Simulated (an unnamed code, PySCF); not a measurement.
This triplet is an excited state, 2.47 eV above the relaxed singlet at the level frozen-core CCSD(T)/cc-pVTZ // PBE0-D3(BJ)/def2-TZVP (unnamed code).

Level of theory: PBE0-D3(BJ)/def2-TZVP (PySCF).

```python
import json, numpy as np
from pyscf import gto, dft
from fastk import lowrank_exchange
atoms = """
N     -0.724610     0.113214     0.046215
Si     0.713339    -0.575649    -0.557076
Cl     2.532290    -0.018328     0.254105
H     -1.199780     0.860103    -0.434623
H     -1.321239    -0.379338     0.691378
"""
def scf(charge, spin, dm0=None):
    mol = gto.M(atom=atoms, basis='def2-tzvp', ecp={}, charge=charge, spin=spin, verbose=4, max_memory=1680)
    mf = dft.KS(mol, xc='pbe0').density_fit(auxbasis="def2-universal-jkfit")
    mf.disp = 'd3bj'
    mf.grids.level = 3
    mf.conv_tol = 1e-8
    mf.max_cycle = 60
    mf.kernel(dm0)
    if not mf.converged:
        mf = mf.newton().run(mf.mo_coeff, mf.mo_occ).undo_soscf()
    return mf
mf = scf(0, 2)
lowrank_exchange(mf)  # same exchange matrices as the stock routine, built faster for response steps
mo, _, stable, _ = mf.stability(return_status=True)
if not stable:
    mf.kernel(mf.make_rdm1(mo, mf.mo_occ))
e, occ = np.ravel(mf.mo_energy), np.ravel(mf.mo_occ)
ev = 27.211386245988
occupied, empty = np.sort(e[occ > 0]) * ev, np.sort(e[occ == 0]) * ev
print("highest occupied levels (eV):", np.round(occupied[-6:], 3))
print("lowest empty levels (eV):", np.round(empty[:6], 3))
res = dict(converged=bool(mf.converged), energy=mf.e_tot, dispersion=float(mf.get_dispersion()) if mf.do_disp() else 0.0, nlc=bool(mf.do_nlc()), nao=mf.mol.nao, cycles=mf.cycles,
           occupied=occupied[-8:].tolist(), empty=empty[:8].tolist(), dipole=mf.dip_moment().tolist(), s2=float(mf.spin_square()[0]),
           mulliken=mf.mulliken_pop(verbose=3)[1].tolist(), meta_lowdin=mf.mulliken_meta(verbose=3)[1].tolist())
res["spin_pop"] = mf.mulliken_spin_pop(verbose=3)[1].tolist()
json.dump(res, open("result.json", "w"))
```

Output (fastk is a local helper that only speeds up exchange builds; the second block of atomic charges is the meta-Löwdin one):

```
nuclear repulsion = 129.072488937597
number of shells = 45
number of NR pGTOs = 188
number of NR cGTOs = 117
basis = def2-tzvp
ecp = {}

******** <class 'pyscf.df.df_jk.DFUKS'> ********
method = DFUKS
initial guess = minao
damping factor = 0
level_shift factor = 0
DIIS = <class 'pyscf.scf.diis.CDIIS'>
diis_start_cycle = 1
diis_space = 8
diis_damp = 0
SCF conv_tol = 1e-08
SCF conv_tol_grad = None
SCF max_cycles = 60
direct_scf = False
number electrons alpha = 21  beta = 19
XC library pyscf.dft.libxc version 7.1.2
    S. Lehtola, C. Steigemann, M. J. T. Oliveira, and M. A. L. Marques,  SoftwareX 7, 1–5 (2018)
XC functionals = pbe0
    C. Adamo and V. Barone,  J. Chem. Phys. 110, 6158 (1999)
    M. Ernzerhof and G. E. Scuseria,  J. Chem. Phys. 110, 5029 (1999)
radial grids:
    Treutler-Ahlrichs [JCP 102, 346 (1995); DOI:10.1063/1.469408] (M4) radial grids

becke partition: Becke, JCP 88, 2547 (1988); DOI:10.1063/1.454033
grids dens level: 3
symmetrized grids: False
small_rho_cutoff = 0
tot grids = 71584
******** <class 'pyscf.df.df.DF'> ********
auxbasis = def2-universal-jkfit
Calc dispersion correction with DFTD3.
Parameters: xc=pbe0, version=d3bj, atm=False
init E= -805.532098203445
  alpha nocc = 21  HOMO = -0.109683888071654  LUMO = -0.0132418421544678
  beta  nocc = 19  HOMO = -0.340561677134453  LUMO = -0.226825632445362

WARN: HOMO -0.109683888071654 >= LUMO -0.226825632445362

cycle= 1 E= -805.297117303029  delta_E= 0.235  |g|= 0.275  |ddm|= 1.47
  alpha nocc = 21  HOMO = -0.182861456999806  LUMO = 0.0325213565650024
  beta  nocc = 19  HOMO = -0.25879604202791  LUMO = -0.131723698479497
  HOMO = -0.182861457  LUMO = -0.131723698479  gap/eV = 1.39153
cycle= 2 E= -805.268441190248  delta_E= 0.0287  |g|= 0.378  |ddm|= 0.493
  alpha nocc = 21  HOMO = -0.175023354557293  LUMO = 0.0202236949326533
  beta  nocc = 19  HOMO = -0.314806970470332  LUMO = -0.131755208946224
  HOMO = -0.175023354557  LUMO = -0.131755208946  gap/eV = 1.17739
cycle= 3 E= -805.334024399225  delta_E= -0.0656  |g|= 0.051  |ddm|= 0.272
  alpha nocc = 21  HOMO = -0.179587353286614  LUMO = 0.0264428564766597
  beta  nocc = 19  HOMO = -0.307551743937502  LUMO = -0.129184488455117
  HOMO = -0.179587353287  LUMO = -0.129184488455  gap/eV = 1.37153
cycle= 4 E= -805.335274522635  delta_E= -0.00125  |g|= 0.023  |ddm|= 0.0646
  alpha nocc = 21  HOMO = -0.180607518477011  LUMO = 0.0263104423774898
  beta  nocc = 19  HOMO = -0.309240070023762  LUMO = -0.127577768111372
  HOMO = -0.180607518477  LUMO = -0.127577768111  gap/eV = 1.44301
cycle= 5 E= -805.335561467427  delta_E= -0.000287  |g|= 0.00624  |ddm|= 0.0283
  alpha nocc = 21  HOMO = -0.180054426403004  LUMO = 0.0269420808773333
  beta  nocc = 19  HOMO = -0.30836401288645  LUMO = -0.125089061553801
  HOMO = -0.180054426403  LUMO = -0.125089061554  gap/eV = 1.49568
cycle= 6 E= -805.335598991097  delta_E= -3.75e-05  |g|= 0.00291  |ddm|= 0.0125
  alpha nocc = 21  HOMO = -0.180661309092343  LUMO = 0.0268187871847019
  beta  nocc = 19  HOMO = -0.308751346818177  LUMO = -0.125220926315194
  HOMO = -0.180661309092  LUMO = -0.125220926315  gap/eV = 1.50861
cycle= 7 E= -805.33560711324  delta_E= -8.12e-06  |g|= 0.00109  |ddm|= 0.00521
  alpha nocc = 21  HOMO = -0.180720118535898  LUMO = 0.026921009618242
  beta  nocc = 19  HOMO = -0.308719046876533  LUMO = -0.125040907276606
  HOMO = -0.180720118536  LUMO = -0.125040907277  gap/eV = 1.51511
cycle= 8 E= -805.335609205233  delta_E= -2.09e-06  |g|= 0.000368  |ddm|= 0.00315
  alpha nocc = 21  HOMO = -0.180733319407278  LUMO = 0.0269523046298659
  beta  nocc = 19  HOMO = -0.308724998523907  LUMO = -0.125009818755444
  HOMO = -0.180733319407  LUMO = -0.125009818755  gap/eV = 1.51631
cycle= 9 E= -805.335609443024  delta_E= -2.38e-07  |g|= 0.000115  |ddm|= 0.00105
  alpha nocc = 21  HOMO = -0.180747881974526  LUMO = 0.0269617546406202
  beta  nocc = 19  HOMO = -0.308739878101612  LUMO = -0.125017138707673
  HOMO = -0.180747881975  LUMO = -0.125017138708  gap/eV = 1.51651
cycle= 10 E= -805.335609460725  delta_E= -1.77e-08  |g|= 3.2e-05  |ddm|= 0.000256
  alpha nocc = 21  HOMO = -0.18074942768482  LUMO = 0.0269595455008762
  beta  nocc = 19  HOMO = -0.308746346395488  LUMO = -0.125016540872782
  HOMO = -0.180749427685  LUMO = -0.125016540873  gap/eV = 1.51657
cycle= 11 E= -805.335609461855  delta_E= -1.13e-09  |g|= 1.42e-05  |ddm|= 5.5e-05
  alpha nocc = 21  HOMO = -0.180748741177364  LUMO = 0.0269615634730087
  beta  nocc = 19  HOMO = -0.308744399099474  LUMO = -0.125017039800369
  HOMO = -0.180748741177  LUMO = -0.1250170398  gap/eV = 1.51654
Extra cycle  E= -805.335609461959  delta_E= -1.04e-10  |g|= 1.27e-05  |ddm|= 2.38e-05
converged SCF energy = -805.335609461959  <S^2> = 2.0036945  2S+1 = 3.002462
uhf_internal: lowest eigs of H = [0.22751348 0.24789225 0.29454157]
<class 'pyscf.df.df_jk.DFUKS'> wavefunction is stable in the internal stability analysis
highest occupied levels (eV): [-9.577 -9.334 -8.821 -8.401 -7.391 -4.918]
lowest empty levels (eV): [-3.402 -0.878  0.109  0.734  0.963  1.827]
Calc dispersion correction with DFTD3.
Parameters: xc=pbe0, version=d3bj, atm=False
Dipole moment(X, Y, Z, Debye): -2.67062,  0.18386, -0.08669
 ** Mulliken atomic charges   ( Nelec_alpha | Nelec_beta ) **
charge of  0N =     -0.56286  (     3.84046      3.72240 )
charge of  1Si =      0.25858  (     7.70872      6.03270 )
charge of  2Cl =     -0.21054  (     8.69420      8.51634 )
charge of  3H =      0.25741  (     0.37830      0.36429 )
charge of  4H =      0.25741  (     0.37831      0.36428 )
 ** Mulliken pop alpha/beta on meta-lowdin orthogonal AOs **
 ** Mulliken atomic charges   ( Nelec_alpha | Nelec_beta ) **
charge of  0N =     -0.66809  (     3.90559      3.76249 )
charge of  1Si =      0.41405  (     7.60732      5.97863 )
charge of  2Cl =     -0.25268  (     8.72289      8.52980 )
charge of  3H =      0.25336  (     0.38210      0.36454 )
charge of  4H =      0.25336  (     0.38210      0.36454 )
 ** Mulliken Spin Density (per atom)  **
spin density of  0 N =      0.11806
spin density of  1 Si =      1.67603
spin density of  2 Cl =      0.17786
spin density of  3 H =      0.01401
spin density of  4 H =      0.01403
```

Cost: around 50 core-seconds (rough).
